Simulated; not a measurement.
Results of a calculation; reference values are marked as such.
Species: Th III. Configuration: [Rn] 5f1 6d1 (the NIST ground configuration). Level of theory: scalar-relativistic Kohn-Sham, PBE, spin-polarised, spherical densities, finite nucleus; open shells are filled with parallel spins first (spin-orbit coupling, left out, can overturn this in heavy ions); Fermi nuclear charge, rms radius 5.7848 fm (a radial shooting solver on a logarithmic mesh with Libxc functionals). Some entries of the table are withheld. Estimate them.

orbital  occ.  eigenvalue (eV)  <r> (bohr)
1s down     1        -109918.9     0.01410
1s up       1        -109918.9     0.01410
2s up       1        -20392.31     0.05924
2s down     1        -20392.30     0.05924
2p up       3        -17079.41     0.05487
2p down     3        -17079.40     0.05487
3s up       1        -5117.455      0.1528
3s down     1        -5117.384      0.1528
3p up       3        -4191.850      0.1565
3p down     3        -4191.776      0.1565
3d up       5        -3358.524      0.1422
3d down     5        -3358.461      0.1422
4s up       1        -1292.816      0.3318
4s down     1        -1292.760      0.3318
4p up       3        -989.9927      0.3565
4p down     3        -989.9455      0.3565
4d up       5        -674.9789      0.3707
4d down     5        -674.9269      0.3707
4f up       7        -337.7004      0.3703
4f down     7        -337.6230      0.3702
5s up       1        -291.2959      0.6981
5s down     1        -291.0228      0.6978
5p up       3        -199.1513      0.7859
5p down     3        -198.7890      0.7854
5d up       5         -99.7806      0.9326
5d down     5         -99.3033      0.9316
6s up       1         -56.2196       1.553
6s down     1         -55.4318       1.549
6p up       3         -34.3733       1.899
6p down     3         -33.4573       1.894
6d up       1         -14.1506       2.851
5f up       1         -14.0471         (1)
5f down     0         -13.2622         (2)
6d down     0         -13.1784       2.859

Answer. 
(1) 5f up <r> (bohr): 1.657
(2) 5f down <r> (bohr): 1.643

Cost: the calculation behind this took 0.31 s of wall time on one thread (processor not recorded).
